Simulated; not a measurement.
`F[SiH2]N[SiH3]` + CH₃NH₂ → `CN[SiH2]F` + `N[SiH3]` at 400 K and 1 bar (ligand exchange at the Si–N bond).

Isolated molecules relaxed with PBE0-D4/def2-TZVP; ΔE leaves out vibrations. CCSD(T)/CBS adds triple-zeta CCSD(T) − MP2 to the extrapolated MP2 energy (def2 sets, frozen cores). This one scheme is used for every species. Each species was taken in one conformer, which may not be the lowest.

```json
{"species": "`F[SiH2]N[SiH3]`", "CCSD(T)/CBS energy (Eh)": "-736.37696", "H − E (kJ/mol)": "194.2", "S (J/(mol·K))": "372.8"}
{"species": "CH₃NH₂", "CCSD(T)/CBS energy (Eh)": "-95.75281", "H − E (kJ/mol)": "185.4", "S (J/(mol·K))": "256.0"}
{"species": "`CN[SiH2]F`", "CCSD(T)/CBS energy (Eh)": "-485.32263", "H − E (kJ/mol)": "225.0", "S (J/(mol·K))": "346.3"}
{"species": "`N[SiH3]`", "CCSD(T)/CBS energy (Eh)": "-346.80422", "H − E (kJ/mol)": "153.0", "S (J/(mol·K))": "285.3"}
```

H − E and S are ideal-gas, rigid-rotor, harmonic terms from PBE0-D4/def2-TZVP, for one conformer and one mirror image of each species. 1 Eh = 2625.50 kJ/mol, R = 8.31446 J/(mol·K).

Task: By hand: ΔE, ΔH, ΔS and ΔG.

Result: ΔE = (-485.32263) + (-346.80422) − (-736.37696) − (-95.75281) = 0.00292 Eh = 7.7 kJ/mol. Δ(H − E) = 225.0 + 153.0 − 194.2 − 185.4 = -1.6, so ΔH = 6.1 kJ/mol. ΔS = 346.3 + 285.3 − 372.8 − 256.0 = 2.8 J/(mol·K). ΔG = 6.1 − 400 × (2.8)/1000 = 5.0 kJ/mol.

Task: By hand: the equilibrium constant, and the temperature at which ΔG would vanish if ΔH and ΔS stayed fixed.

Result: log₁₀ K = −ΔG/(RT ln 10) = -0.7. ΔG = 0 at ΔH/ΔS = 2179 K, though so small a ΔH makes that figure unsure.

The number of gas molecules stays the same, so ΔS is small and ΔH decides. The sign of ΔG lies within the doubt. A doubt of 5 kJ/mol in ΔE shifts log₁₀ K by 0.7 here. Other conformers and mirror images would add mixing entropy, several J/(mol·K) or more a flexible species. These are equilibria of isolated gas molecules and say nothing of rates. Largest T1 diagnostic: 0.011 (customary marks: 0.02 for closed shells, 0.045 for open ones).

Wall times of runs on species here (7 to 10 atoms): PBE0-D4/def2-TZVP relaxation (4 runs), 4 to 42 s each on 2 to 4 threads, plus one NVIDIA H100 GPU for one of the runs; PBE0-D4/def2-TZVP vibrational analysis (4 runs), 15 s to 3.2 min each on 2 to 4 threads, plus one NVIDIA H100 GPU for one of the runs. They ran on AMD EPYC 7R13 or Arm Neoverse V2 (where recorded). Some hosts and some GPUs were shared, and the program was a development build.
